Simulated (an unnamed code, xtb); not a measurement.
One start relaxed at several levels (xtb for GFN2-xTB, else the unnamed code in def2-TZVP; correlated levels with the program's default frozen cores; the unnamed code runs restricted): C3H4O (intended: SMILES C#CCO), every atom displaced at random, sigma 0.10 A.

```xyz
8

C     -0.0138     0.9313    -1.8700
C      0.0522     0.2077    -0.6877
C      0.0225    -0.4634     0.4952
O     -0.7651     0.1745     1.4811
H      0.0133     1.4044    -2.7901
H      0.0115    -1.3822     0.3154
H      1.2821    -0.3653     0.8063
H     -0.6027    -0.5071     2.2499
```
Charge 0, spin multiplicity 1.

MP2 started from a stationary point reached with PBE0-D3(BJ)/def2-TZVP. Bonds are judged by distance (1.2 times the sum of covalent radii, 1.32 for bridging hydrogen, 1.5 where pieces are held stiffly; atoms across a flat four-ring of two O, N, S or halogen bridges, and doubly bridged s-block atoms, are not joined).

```json
[
 {"level": "GFN2-xTB", "first stationary point": "minimum", "lowering from it (kcal/mol)": "0.0", "final structure": "same bonds", "point group": "Cs", "C–C bonds (Å)": "1.196 to 1.453", "C–O bonds (Å)": "1.416", "C–H bonds (Å)": "1.049 to 1.103", "lowest mode (cm⁻¹)": "189", "rough cost (core-s, shared machine)": "-"},
 {"level": "PBE0-D3(BJ)", "first stationary point": "minimum", "lowering from it (kcal/mol)": "0.0", "final structure": "same bonds", "point group": "Cs", "C–C bonds (Å)": "1.199 to 1.453", "C–O bonds (Å)": "1.412", "C–H bonds (Å)": "1.064 to 1.099", "lowest mode (cm⁻¹)": "192", "rough cost (core-s, shared machine)": "200"},
 {"level": "MP2", "first stationary point": "minimum", "lowering from it (kcal/mol)": "0.0", "final structure": "same bonds", "point group": "Cs", "C–C bonds (Å)": "[?]", "C–O bonds (Å)": "[?]", "C–H bonds (Å)": "[?]", "lowest mode (cm⁻¹)": "[?]", "rough cost (core-s, shared machine)": "400 (from a pre-relaxed start)"}
]
```

### Question
Estimate the withheld MP2 entries.

### Answer

- MP2, C–C bonds (Å): 1.214 to 1.458
- MP2, C–O bonds (Å): 1.423
- MP2, C–H bonds (Å): 1.064 to 1.096
- MP2, lowest mode (cm⁻¹): 180

GFN2-xTB: Another start of this set ends 4.45 kcal/mol lower at this level (C#COC; Cs).
PBE0-D3(BJ): Another start of this set ends 3.52 kcal/mol lower at this level (CC#CO; C1).
MP2: Another start of this set ends 1.80 kcal/mol lower at this level (same bonds; that end against this one: another conformation, C–C–O–H torsions 52° against 180°; C1).
